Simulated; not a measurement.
Reactions of CH4BrFSi (`C[SiH](F)Br`).

Computed with an electronic-structure code on PBE0-D4/def2-TZVP structures; ΔE is electronic, products minus reactants. CCSD(T)/CBS is the MP2 limit (def2-TZVPP, def2-QZVPP) plus CCSD(T) − MP2 in def2-TZVPP, frozen cores. This one scheme is used for every species. DFT in def2-TZVPP. For Br outer-core shells are correlated without core-valence functions, which leaves a few kJ/mol of doubt a bond. Scalar relativity is left out up to krypton. Each species was taken in one conformer, which may not be the lowest. Close contacts that the SMILES don't draw, and that count in the energies: Br···B 2.66 Å in `B[SiH](F)Br`.

```tsv
reaction	CCSD/CBS(def2) (kJ/mol)	MP2/CBS(def2) (kJ/mol)	B2PLYP (kJ/mol)	CCSD(T)/CBS(def2) (kJ/mol)
`C[SiH](F)Br` → `F[Si]Br` + CH₄	153	167	138	152
`C[SiH](F)Br` → `CBr` + `F[SiH]`	374	400	364	376
`C[SiH](F)Br` → `C[Si]Br` + H–F	332	345	329	330
`C[SiH](F)Br` + `C=CC[SiH3]` → `C[SiH2]Br` + `C=C(F)C[SiH3]`	209	216	202	207
`C[SiH](F)Br` + CH₃NH₂ → `CN[SiH](F)Br` + CH₄	-70	-74	-71	-70
`C[SiH](F)Br` → `FC[SiH2]Br`	267	278	262	266
`C[SiH](F)Br` + `BN[SiH2][SiH3]` → `B[SiH](F)Br` + `CN[SiH2][SiH3]`	266	272	265	264
`C[SiH](F)Br` + HCl → `C[SiH](Cl)Br` + H–F	42	32	47	39
`C[SiH](F)Br` + `BO` → `BO[SiH](C)Br` + H–F	44	41	52	43
`C[SiH](F)Br` + `O=COC[SiH3]` → `O=CO[SiH](F)Br` + `CC[SiH3]`	-130	-133	-124	-128
```

Largest T1 diagnostic: 0.015, for `O=COC[SiH3]`.

Wall times of runs on species here (2 to 13 atoms): PBE0-D4/def2-TZVPP single point (23 runs), 0.15 to 4.2 s each; PBE0-D4/def2-TZVP vibrational analysis (18 runs), 1.2 s to 3.1 min each. They ran on 2 to 4 threads of various AMD EPYC, Arm Neoverse and Intel Xeon processors (where recorded). Some hosts were shared with other jobs. The program was a development build.
